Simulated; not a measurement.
Consider the redistribution: `[NH]=[Nb]([NH2])([NH2])[F]` + `CB(S)Br` → `[CH3][Nb](=[NH])([NH2])[F]` + `NB(S)Br`.

Computed with an electronic-structure code on PBE0-D4/def2-TZVP structures; ΔE is electronic, products minus reactants. CCSD(T)/CBS adds triple-zeta CCSD(T) − MP2 to the extrapolated MP2 energy (def2 sets, frozen cores). def2 core potentials past Kr. For Br, Nb outer-core shells are correlated without core-valence functions, which leaves a few kJ/mol of doubt a bond. Scalar relativity is left out up to krypton. One conformer a species, not always the lowest.

`[NH]=[Nb]([NH2])([NH2])[F]`:

Z-matrix (Å, degrees):
```
Nb
N 1 1.974
N 1 1.974 2 112.1
N 1 1.745 2 105.3 3 -113.9
F 1 1.897 2 109.9 3 122.5
H 2 1.011 1 124.0 3 -60.2
H 2 1.008 1 125.7 3 113.1
H 3 1.011 1 124.0 2 60.2
H 3 1.008 1 125.8 2 -113.1
H 4 1.009 1 167.4 2 -120.7
```

`CB(S)Br`:

Cartesian coordinates in Å:
```
C 0.546 0.004 -0.745
B -0.633 0.217 0.247
S -0.707 -0.354 1.937
Br -2.197 1.183 -0.343
H 1.385 -0.553 -0.323
H 0.191 -0.525 -1.635
H 0.913 0.973 -1.098
H 0.501 -0.945 1.960
```

`[CH3][Nb](=[NH])([NH2])[F]`:

```xyz
11

C     1.470   -0.180   -0.772
Nb   -0.621    0.048   -0.291
N    -1.116   -1.551    0.196
N    -0.702    1.127    1.345
F    -1.519    0.754   -1.797
H     2.039   -0.628    0.045
H     1.570   -0.829   -1.649
H     1.909    0.796   -1.013
H    -1.509   -2.472    0.321
H    -0.557    2.128    1.350
H    -0.963    0.808    2.265
```

`NB(S)Br`:

```xyz
7

N    -0.209    0.960   -0.714
B     0.163   -0.133    0.059
S    -1.052   -0.979    1.105
Br    2.007   -0.725   -0.011
H     0.444    1.447   -1.303
H    -1.145    1.327   -0.732
H    -0.209   -1.896    1.597
```

| species | MP2/def2-TZVPP energy (Eh) |
| --- | --- |
| `[NH]=[Nb]([NH2])([NH2])[F]` | -323.71219 |
| `CB(S)Br` | -3035.67409 |
| `[CH3][Nb](=[NH])([NH2])[F]` | -307.63037 |
| `NB(S)Br` | -3051.75820 |

(1) Work out ΔE.

Largest T1 diagnostic among the species: 0.020, so the coupled-cluster value is less sure than usual.

## Answers

(1) ΔE = (-307.63037) + (-3051.75820) − (-323.71219) − (-3035.67409) = -0.00229 Eh = -0.06 eV. CCSD(T)/CBS gives -0.06 eV.

Wall-clock times of runs on species here (7 to 11 atoms): PBE0-D4/def2-TZVPP single point (4 runs), 3.2 to 5.5 s each on 2 to 4 threads; PBE0-D4/def2-TZVP relaxation (4 runs), 31 to 39 s each on 2 to 4 threads, plus one NVIDIA H100 GPU for one of the runs; PBE0-D4/def2-TZVP vibrational analysis (3 runs), 71 s to 2.8 min each on 2 to 4 threads, plus one NVIDIA H100 GPU for one of the runs; CCSD(T)/def2-TZVPP single point (4 runs), 7.5 s to 6.6 min each on 2 to 4 threads, plus one NVIDIA H100 GPU for 2 of the runs. They ran on AMD EPYC 7R13 or Arm Neoverse V1. The hosts and some GPUs were shared with other jobs. The program was a development build.
